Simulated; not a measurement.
Someone proposes this structure and relaxes it. SrH2, start shape: linear.

```xyz
3

Sr     0.0000     0.0000     0.0000
H      0.0000     0.0000     2.1890
H      0.0000     0.0000    -2.1890
```
Charge 0, spin multiplicity 1.

Level of theory: CCSD(T)/def2-TZVP with def2 ECPs, restricted, no frozen orbitals as run.

After 4 energy evaluations the energy has fallen by 0.44 kcal/mol and the intended bonds are there, in a shape that is linear. The end point (D∞h): saddle of order 2, 158i, 158i cm⁻¹. The lowest imaginary mode moves mainly H2, H3. The symmetry of the start probably held the run here.
Followed downhill from there, the structure relaxes by a further 0.67 kcal/mol and now the bonds are those of the previous point, in a shape that is bent, 139° (now against before: sorted bond angles differing by up to 41°). The end point (C2v): minimum.

Final distances Sr1–H2 2.212 Å, Sr1–H3 2.212 Å; angles at Sr1 139°.

Frozen orbitals beyond the core potentials: 0. Bonds are judged by distance (1.2 times the sum of covalent radii, 1.32 for bridging hydrogen, 1.5 where pieces are held stiffly; atoms across a flat four-ring of two O, N, S or halogen bridges, and doubly bridged s-block atoms, are not joined).
